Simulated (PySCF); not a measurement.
Spinor energies of No⁸⁴⁺ (nobelium, charge +84)

Start: [Ar]. Calculated with PySCF 2.14 in an uncontracted even-tempered set (17 s from 13 bohr⁻², ratio 2.6; 15 p from 17 bohr⁻², ratio 2.6; 5 d from 17 bohr⁻², ratio 2.8; 3 f from 250 bohr⁻², ratio 2.8): generalised Hartree-Fock with the X2C-1e Hamiltonian and a Gaussian nucleus; spin-orbit coupling (SO) screened by Boettger's factors.

```json
{"spinor shell": "1s1/2", "electrons": "2", "ε, screened SO (eV)": "-158074.6", "weight of nominal j (screened SO)": "1.000", "rms radius, screened SO (bohr)": "0.0129"}
{"spinor shell": "2s1/2", "electrons": "2", "ε, screened SO (eV)": "-37143.9", "weight of nominal j (screened SO)": "1.000", "rms radius, screened SO (bohr)": "0.0521"}
{"spinor shell": "2p1/2", "electrons": "2", "ε, screened SO (eV)": "-36244.9", "weight of nominal j (screened SO)": "1.000", "rms radius, screened SO (bohr)": "0.0431"}
{"spinor shell": "2p3/2", "electrons": "4", "ε, screened SO (eV)": "-29675.3", "weight of nominal j (screened SO)": "1.000", "rms radius, screened SO (bohr)": "0.0537"}
{"spinor shell": "3s1/2", "electrons": "2", "ε, screened SO (eV)": "-14561.6", "weight of nominal j (screened SO)": "1.000", "rms radius, screened SO (bohr)": "0.128"}
{"spinor shell": "3p1/2", "electrons": "2", "ε, screened SO (eV)": "-14194.9", "weight of nominal j (screened SO)": "1.000", "rms radius, screened SO (bohr)": "0.120"}
```

Q: Where does 3p3/2 lie, and what is the 3p spin-orbit splitting (screened SO)?

A: At -12429.0 eV, 1765.9 eV above 3p1/2.

```csv
quantity,screened SO
E (hartree),-27376.05786
M_J,0
⟨J²⟩,0.000
⟨L²⟩,0.262
⟨S²⟩,0.262
```

Breit and QED terms are absent; they matter most for the inner s and p1/2 levels.

Densities and radii are taken from the X2C orbitals without a picture-change correction, which distorts them close to the nucleus.
